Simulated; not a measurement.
Values are calculated unless marked as measured or tabulated.
Problem. Ionisation of Ac2+, [Rn] 7s1, to Ac3+, [Rn], under several functionals. Scalar-relativistic Kohn-Sham, spin-polarised, spherical densities, finite nucleus; open shells are filled with parallel spins first (spin-orbit coupling, left out, can overturn this in heavy ions); a radial shooting solver on a logarithmic mesh with Libxc functionals. Known Delta-SCF values: B86b exchange with PBE correlation 17.710 eV; LDA (Slater exchange, Perdew-Wang correlation) 17.930 eV. What does exchange-only PBE give, and what is its highest occupied eigenvalue?

Solution. 17.299 eV by Delta-SCF; the 7s eigenvalue is -14.524 eV. NIST: 17.44 eV (semi-empirical).

Cost: 10 timed runs behind this took 0.35 to 0.44 s of wall time each (median 0.38 s), on one thread (processor not recorded).
